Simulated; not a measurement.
The numbers below are computed, except where a source is named.
U I, configuration [Rn] 5f3 6d1 7s2 (the NIST ground configuration). Level of theory: Dirac Kohn-Sham, PBE, spin-unpolarised, spherical densities, point nucleus; open shells fill j = l - 1/2 first (a radial shooting solver on a logarithmic mesh with Libxc functionals).

Normalised radial functions P(r) = r R(r) (large component), r in bohr:

r,5d5/2,6p1/2,6d3/2
0.0005464,0.0000,0.0063,0.0000
0.0006412,0.0000,0.0073,0.0000
0.0007524,0.0000,0.0083,0.0000
0.000883,0.0000,0.0096,0.0000
0.001036,0.0000,0.0110,0.0000
0.001216,0.0000,0.0128,0.0000
0.001427,0.0000,0.0148,0.0000
0.001675,0.0001,0.0172,0.0001
0.001965,0.0001,0.0201,0.0001
0.002306,0.0002,0.0236,0.0001
0.002706,0.0002,0.0277,0.0002
0.003176,0.0004,0.0326,0.0002
0.003727,0.0006,0.0384,0.0003
0.004373,0.0010,0.0454,0.0005
0.005132,0.0015,0.0536,0.0007
0.006023,0.0023,0.0633,0.0010
0.007124,0.0037,0.0751,0.0015
0.008361,0.0057,0.0880,0.0022
0.009811,0.0087,0.1024,0.0032
0.01151,0.0132,0.1180,0.0047
0.01351,0.0199,0.1341,0.0068
0.01586,0.0296,0.1496,0.0097
0.01861,0.0436,0.1627,0.0139
0.02184,0.0632,0.1712,0.0196
0.02562,0.0902,0.1720,0.0272
0.03007,0.1261,0.1615,0.0371
0.03529,0.1724,0.1362,0.0496
0.04141,0.2291,0.0936,0.0645
0.0486,0.2947,0.0333,0.0812
0.05703,0.3639,-0.0414,0.0982
0.06692,0.4275,-0.1215,0.1128
0.07853,0.4710,-0.1924,0.1211
0.09216,0.4758,-0.2347,0.1185
0.1082,0.4222,-0.2286,0.1001
0.1269,0.2955,-0.1615,0.0629
0.1489,0.0948,-0.0364,0.0081
0.1748,-0.1588,0.1209,-0.0576
0.2051,-0.4183,0.2633,-0.1207
0.2407,-0.6168,0.3343,-0.1630
0.2825,-0.6836,0.2899,-0.1670
0.3315,-0.5707,0.1233,-0.1224
0.389,-0.2754,-0.1218,-0.0328
0.4565,0.1497,-0.3593,0.0825
0.5357,0.6078,-0.4913,0.1917
0.6286,0.9879,-0.4481,0.2599
0.7377,1.2018,-0.2212,0.2598
0.8657,1.2162,0.1289,0.1825
1.016,1.0615,0.4976,0.0406
1.202,0.7975,0.7923,-0.1460
1.41,0.5324,0.9200,-0.3235
1.655,0.3114,0.8910,-0.4698
1.942,0.1581,0.7448,-0.5648
2.279,0.0688,0.5446,-0.6023
2.675,0.0252,0.3498,-0.5889
3.139,0.0076,0.1970,-0.5380
3.683,0.0018,0.0966,-0.4636
4.322,0.0003,0.0406,-0.3763
5.072,0.0000,0.0143,-0.2856
5.952,0.0000,0.0041,-0.2013
6.985,0.0000,0.0009,-0.1316
8.197,0.0000,0.0002,-0.0789
9.619,0.0000,0.0000,-0.0425
11.29,0.0000,0.0000,-0.0202
13.25,0.0000,0.0000,-0.0084

5d5/2: eigenvalue -94.757 eV, 2 radial nodes at r = 0.159, 0.433 bohr, <r> = 0.897 bohr, 90 % of the charge inside 1.31 bohr. 6p1/2: eigenvalue -29.622 eV, 4 radial nodes at r = 0.0523, 0.155, 0.360, 0.819 bohr, <r> = 1.65 bohr, 90 % of the charge inside 2.38 bohr. 6d3/2: eigenvalue -2.517 eV, 3 radial nodes at r = 0.152, 0.408, 1.06 bohr, <r> = 3.19 bohr, 90 % of the charge inside 5.08 bohr.

Run time: the run behind this took 0.3 s (wall time) on one thread (processor not recorded).
